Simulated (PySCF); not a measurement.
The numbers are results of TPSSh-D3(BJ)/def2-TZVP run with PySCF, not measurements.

```python
import json, numpy as np
from pyscf import gto, dft
from fastk import lowrank_exchange
atoms = """
O     -1.278489     0.217065    -0.130967
Ga     0.046911    -0.625731     0.779662
O      1.716144    -0.105162     0.329527
H     -2.169727    -0.067556     0.106846
H      1.685988     0.575079    -0.359192
"""
def scf(charge, spin, dm0=None):
    mol = gto.M(atom=atoms, basis='def2-tzvp', ecp={}, charge=charge, spin=spin, verbose=4, max_memory=5040)
    mf = dft.KS(mol, xc='tpssh').density_fit(auxbasis="def2-universal-jkfit")
    mf.disp = 'd3bj'
    mf.grids.level = 3
    mf.conv_tol = 1e-8
    mf.max_cycle = 60
    mf.kernel(dm0)
    if not mf.converged:
        mf = mf.newton().run(mf.mo_coeff, mf.mo_occ).undo_soscf()
    return mf
mf = scf(0, 1)
lowrank_exchange(mf)  # same exchange matrices as the stock routine, built faster for response steps
mo, _, stable, _ = mf.stability(return_status=True)
if not stable:
    mf.kernel(mf.make_rdm1(mo, mf.mo_occ))
e, occ = np.ravel(mf.mo_energy), np.ravel(mf.mo_occ)
ev = 27.211386245988
occupied, empty = np.sort(e[occ > 0]) * ev, np.sort(e[occ == 0]) * ev
print("highest occupied levels (eV):", np.round(occupied[-6:], 3))
print("lowest empty levels (eV):", np.round(empty[:6], 3))
res = dict(converged=bool(mf.converged), energy=mf.e_tot, dispersion=float(mf.get_dispersion()) if mf.do_disp() else 0.0, nlc=bool(mf.do_nlc()), nao=mf.mol.nao, cycles=mf.cycles,
           occupied=occupied[-8:].tolist(), empty=empty[:8].tolist(), dipole=mf.dip_moment().tolist(), s2=float(mf.spin_square()[0]),
           mulliken=mf.mulliken_pop(verbose=3)[1].tolist(), meta_lowdin=mf.mulliken_meta(verbose=3)[1].tolist())
res["spin_pop"] = mf.mulliken_spin_pop(verbose=3)[1].tolist()
json.dump(res, open("result.json", "w"))
```

Output (fastk is a local helper that only speeds up exchange builds; the second block of atomic charges is the meta-Löwdin one):

```
nuclear repulsion = 181.404493224967
number of shells = 46
number of NR pGTOs = 208
number of NR cGTOs = 122
basis = def2-tzvp
ecp = {}

******** <class 'pyscf.df.df_jk.DFUKS'> ********
method = DFUKS
initial guess = minao
damping factor = 0
level_shift factor = 0
DIIS = <class 'pyscf.scf.diis.CDIIS'>
diis_start_cycle = 1
diis_space = 8
diis_damp = 0
SCF conv_tol = 1e-08
SCF conv_tol_grad = None
SCF max_cycles = 60
direct_scf = False
number electrons alpha = 25  beta = 24
XC library pyscf.dft.libxc version 7.1.2
    S. Lehtola, C. Steigemann, M. J. T. Oliveira, and M. A. L. Marques,  SoftwareX 7, 1–5 (2018)
XC functionals = tpssh
    V. N. Staroverov, G. E. Scuseria, J. Tao, and J. P. Perdew,  J. Chem. Phys. 119, 12129 (2003)
radial grids:
    Treutler-Ahlrichs [JCP 102, 346 (1995); DOI:10.1063/1.469408] (M4) radial grids

becke partition: Becke, JCP 88, 2547 (1988); DOI:10.1063/1.454033
grids dens level: 3
symmetrized grids: False
small_rho_cutoff = 0
tot grids = 68688
******** <class 'pyscf.df.df.DF'> ********
auxbasis = def2-universal-jkfit
Calc dispersion correction with DFTD3.
Parameters: xc=tpssh, version=d3bj, atm=False
init E= -2076.13145165781
  alpha nocc = 25  HOMO = -0.201620549321817  LUMO = -0.0503005210374939
  beta  nocc = 24  HOMO = -0.4187734019212  LUMO = -0.20162054932181

WARN: HOMO -0.201620549321817 >= LUMO -0.20162054932181

cycle= 1 E= -2076.23518782578  delta_E= -0.104  |g|= 1.05  |ddm|= 1.37
  alpha nocc = 25  HOMO = -0.0705512081150906  LUMO = 0.0197434302907412
  beta  nocc = 24  HOMO = -0.0855063291926859  LUMO = -0.0676330312359515
  HOMO = -0.0705512081151  LUMO = -0.067633031236  gap/eV = 0.07941
cycle= 2 E= -2073.86364623005  delta_E= 2.37  |g|= 2.46  |ddm|= 1.97
  alpha nocc = 25  HOMO = -0.192259531613878  LUMO = -0.00970951105773729
  beta  nocc = 24  HOMO = -0.311151373997075  LUMO = -0.135584320961627
  HOMO = -0.192259531614  LUMO = -0.135584320962  gap/eV = 1.54221
cycle= 3 E= -2076.53365498952  delta_E= -2.67  |g|= 0.29  |ddm|= 1.72
  alpha nocc = 25  HOMO = -0.212434706534637  LUMO = -0.0167313655075426
  beta  nocc = 24  HOMO = -0.261902187367918  LUMO = -0.145718018437975
  HOMO = -0.212434706535  LUMO = -0.145718018438  gap/eV = 1.81545
cycle= 4 E= -2076.56796296367  delta_E= -0.0343  |g|= 0.165  |ddm|= 0.31
  alpha nocc = 25  HOMO = -0.22580928567114  LUMO = -0.0217441000203564
  beta  nocc = 24  HOMO = -0.280910622096616  LUMO = -0.148245759303826
  HOMO = -0.225809285671  LUMO = -0.148245759304  gap/eV = 2.11061
cycle= 5 E= -2076.57327387756  delta_E= -0.00531  |g|= 0.043  |ddm|= 0.0916
  alpha nocc = 25  HOMO = -0.221384694194107  LUMO = -0.0176150928294587
  beta  nocc = 24  HOMO = -0.280589331191746  LUMO = -0.140680311737562
  HOMO = -0.221384694194  LUMO = -0.140680311738  gap/eV = 2.19608
cycle= 6 E= -2076.5737999836  delta_E= -0.000526  |g|= 0.0281  |ddm|= 0.0439
  alpha nocc = 25  HOMO = -0.220254342614446  LUMO = -0.017002445160523
  beta  nocc = 24  HOMO = -0.28307820593146  LUMO = -0.138934245503762
  HOMO = -0.220254342614  LUMO = -0.138934245504  gap/eV = 2.21283
cycle= 7 E= -2076.57408892588  delta_E= -0.000289  |g|= 0.00784  |ddm|= 0.0184
  alpha nocc = 25  HOMO = -0.220924019404016  LUMO = -0.0174480598802297
  beta  nocc = 24  HOMO = -0.284161923886849  LUMO = -0.139097835572933
  HOMO = -0.220924019404  LUMO = -0.139097835573  gap/eV = 2.22660
cycle= 8 E= -2076.5741111826  delta_E= -2.23e-05  |g|= 0.00131  |ddm|= 0.00535
  alpha nocc = 25  HOMO = -0.220963212472832  LUMO = -0.0174463595164324
  beta  nocc = 24  HOMO = -0.283993763015318  LUMO = -0.139098010206354
  HOMO = -0.220963212473  LUMO = -0.139098010206  gap/eV = 2.22767
cycle= 9 E= -2076.57411206653  delta_E= -8.84e-07  |g|= 0.000283  |ddm|= 0.00132
  alpha nocc = 25  HOMO = -0.220956319745987  LUMO = -0.0174569826262847
  beta  nocc = 24  HOMO = -0.283969791356161  LUMO = -0.139082894011267
  HOMO = -0.220956319746  LUMO = -0.139082894011  gap/eV = 2.22789
cycle= 10 E= -2076.57411212527  delta_E= -5.87e-08  |g|= 9.22e-05  |ddm|= 0.000376
  alpha nocc = 25  HOMO = -0.220958465079384  LUMO = -0.0174571821843597
  beta  nocc = 24  HOMO = -0.283960189182171  LUMO = -0.139080834768023
  HOMO = -0.220958465079  LUMO = -0.139080834768  gap/eV = 2.22800
cycle= 11 E= -2076.57411213197  delta_E= -6.7e-09  |g|= 3.1e-05  |ddm|= 0.000127
  alpha nocc = 25  HOMO = -0.220958524857394  LUMO = -0.0174583777668603
  beta  nocc = 24  HOMO = -0.283968609767701  LUMO = -0.139080300307128
  HOMO = -0.220958524857  LUMO = -0.139080300307  gap/eV = 2.22802
Extra cycle  E= -2076.57411213222  delta_E= -2.54e-10  |g|= 3.96e-05  |ddm|= 5.32e-05
converged SCF energy = -2076.57411213222  <S^2> = 0.75306048  2S+1 = 2.0030581
uhf_internal: lowest eigs of H = [0.22166462 0.2539541  0.27856732]
<class 'pyscf.df.df_jk.DFUKS'> wavefunction is stable in the internal stability analysis
highest occupied levels (eV): [-8.415 -8.351 -8.323 -7.769 -7.727 -6.013]
lowest empty levels (eV): [-3.785 -1.209 -0.475  0.384  0.549  0.636]
Calc dispersion correction with DFTD3.
Parameters: xc=tpssh, version=d3bj, atm=False
Dipole moment(X, Y, Z, Debye): -1.69895, -0.50799,  0.42244
 ** Mulliken atomic charges   ( Nelec_alpha | Nelec_beta ) **
charge of  0O =     -0.53178  (     4.33444      4.19734 )
charge of  1Ga =      0.45330  (    15.66585     14.88085 )
charge of  2O =     -0.54519  (     4.30275      4.24244 )
charge of  3H =      0.31474  (     0.34116      0.34410 )
charge of  4H =      0.30894  (     0.35580      0.33526 )
 ** Mulliken pop alpha/beta on meta-lowdin orthogonal AOs **
 ** Mulliken atomic charges   ( Nelec_alpha | Nelec_beta ) **
charge of  0O =     -0.68420  (     4.41810      4.26610 )
charge of  1Ga =      0.70671  (    15.52625     14.76704 )
charge of  2O =     -0.69470  (     4.38358      4.31112 )
charge of  3H =      0.33903  (     0.32917      0.33180 )
charge of  4H =      0.33315  (     0.34290      0.32395 )
 ** Mulliken Spin Density (per atom)  **
spin density of  0 O =      0.13710
spin density of  1 Ga =      0.78500
spin density of  2 O =      0.06030
spin density of  3 H =     -0.00294
spin density of  4 H =      0.02054
```

Cost: about 5 core-minutes (a rough figure).
